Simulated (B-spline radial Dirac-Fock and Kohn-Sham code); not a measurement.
# Magnetic form factor of the 5f shell of Am⁴⁺

System: Am⁴⁺ in the configuration 1s2 2s2 2p6 3s2 3p6 3d10 4s2 4p6 4d10 4f14 5s2 5p6 5d10 5f5 6s2 6p6.

These are calculated numbers from an atomic code on a B-spline grid; the model is relativistic Hartree-Fock (Dirac-Fock) wave functions, averaged over the configuration. ⟨j_K⟩ is the integral of the 5f radial density with the spherical Bessel function j_K(4πsr), s = sin θ/λ.

Hund's rules give S = 5/2, L = 5, J = 5/2 for 5f5, so g = 0.286, and the dipole approximation is F = ⟨j0⟩ + C₂⟨j2⟩ with C₂ = (2 − g)/g = 6.000.

```csv
s (Å⁻¹),⟨j0⟩,⟨j2⟩,⟨j4⟩,⟨j6⟩,F (dipole),tabulated ⟨j0⟩
0,1.0000,0.0000,0.0000,0.0000,1.0000,1.0002
0.1,0.8872,0.0439,0.0009,0.0000,1.1503,0.8872
0.12,0.8420,0.0607,0.0018,0.0000,1.2060,0.8420
0.15,0.7652,0.0881,0.0041,0.0001,1.2940,0.7650
0.18,0.6813,0.1163,0.0078,0.0004,1.3794,0.6809
0.21,0.5944,0.1433,0.0129,0.0008,1.4543,0.5939
0.26,0.4522,0.1813,0.0248,0.0024,1.5401,0.4519
0.31,0.3239,0.2068,0.0398,0.0053,1.5648,0.3239
0.38,0.1797,0.2196,0.0628,0.0119,1.4975,0.1800
0.45,0.0799,0.2097,0.0839,0.0212,1.3380,0.0798
0.55,0.0023,0.1712,0.1044,0.0367,1.0296,0.0010
0.66,-0.0242,0.1181,0.1112,0.0525,0.6844,-0.0254
0.8,-0.0162,0.0593,0.1006,0.0656,0.3395,-0.0154
0.97,0.0071,0.0155,0.0733,0.0687,0.0999,0.0077
1.17,0.0236,-0.0034,0.0404,0.0591,0.0033,0.0215
1.42,0.0247,-0.0021,0.0128,0.0392,0.0121,0.0254
```

Radial moments of the shell: ⟨r²⟩ = 1.633, ⟨r⁴⟩ = 4.899, ⟨r⁶⟩ = 24.94 in powers of bohr. Tabulated ⟨j0⟩: the fit in Brown, International Tables for Crystallography C, 4.4.5, itself from free-ion calculations whose configuration may differ.
